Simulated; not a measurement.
Born–Oppenheimer molecular dynamics of BClFH2NOSi (8 atoms, charge 0, multiplicity 1). It starts from a relaxed structure.

Level of theory: UHF/STO-3G.

| Item | Value |
| --- | --- |
| ensemble | NVT, Langevin thermostat |
| time step | 2 fs |
| steps asked | 40 |
| set temperature | 100 K |
| friction | 0.005 /fs |
| seed | 574524 |

First frame:

```xyz
8
Properties=species:S:1:pos:R:3
N -0.733 -1.342 0.089
Si 0.263 0.039 0.273
Cl 2.158 -0.542 0.961
O 0.486 0.853 -1.234
B -0.038 1.731 -0.380
F -0.394 2.973 -0.403
H -1.361 -1.563 0.861
H -0.288 -2.205 -0.223
```

Task: What does the run give?

Result: All steps were run.

* steps done: 40
* time covered: 80 fs
* mean temperature over the second half: 49 K
* spread of the potential energy over the second half: 1.2 meV per atom
* mean potential energy of the second half above the start: 4.9 meV per atom

The mean temperature of the second half is 51 % below the set value. A step of 2 fs is long for free X–H stretches (periods near 10 fs) and can bias their spread and the temperature. A run of 0.08 ps of so small a system gives no equilibrium averages. Limits of this set-up: minimal basis.

Task: What happens to the structure?

Result: The same pairs are bonded in the first frame and the last. Pairs count as bonded within 1.25 times the sum of covalent radii (0.12 Å more for H–H). The details hang on the random start.

Task: How do temperature and energy run in time?

Result: 
| time (fs) | T (K) | potential energy less start (eV) |
| --- | --- | --- |
| 0 | 88 | 0.000 |
| 2 | 70 | 0.029 |
| 4 | 58 | 0.031 |
| 6 | 47 | 0.042 |
| 8 | 45 | 0.044 |
| 10 | 42 | 0.039 |
| 12 | 37 | 0.054 |
| 14 | 51 | 0.031 |
| 16 | 54 | 0.039 |
| 18 | 51 | 0.040 |
| 20 | 38 | 0.060 |
| 22 | 35 | 0.061 |
| 24 | 51 | 0.043 |
| 26 | 55 | 0.057 |
| 28 | 53 | 0.049 |
| 30 | 50 | 0.051 |
| 32 | 56 | 0.036 |
| 34 | 55 | 0.038 |
| 36 | 36 | 0.060 |
| 38 | 38 | 0.051 |
| 40 | 47 | 0.046 |
| 42 | 56 | 0.034 |
| 44 | 46 | 0.047 |
| 46 | 46 | 0.047 |
| 48 | 50 | 0.036 |
| 50 | 45 | 0.045 |
| 52 | 38 | 0.047 |
| 54 | 32 | 0.055 |
| 56 | 45 | 0.038 |
| 58 | 57 | 0.027 |
| 60 | 57 | 0.031 |
| 62 | 63 | 0.026 |
| 64 | 60 | 0.035 |
| 66 | 55 | 0.025 |
| 68 | 50 | 0.044 |
| 70 | 47 | 0.039 |
| 72 | 52 | 0.033 |
| 74 | 55 | 0.034 |
| 76 | 55 | 0.032 |
| 78 | 39 | 0.059 |
| 80 | 43 | 0.050 |

The run took 74 s on 1 thread of Intel(R) Xeon(R) Platinum 8259CL CPU @ 2.50GHz (Skylake/Cascade Lake), with other jobs on the host, peak memory 0.13 GiB.
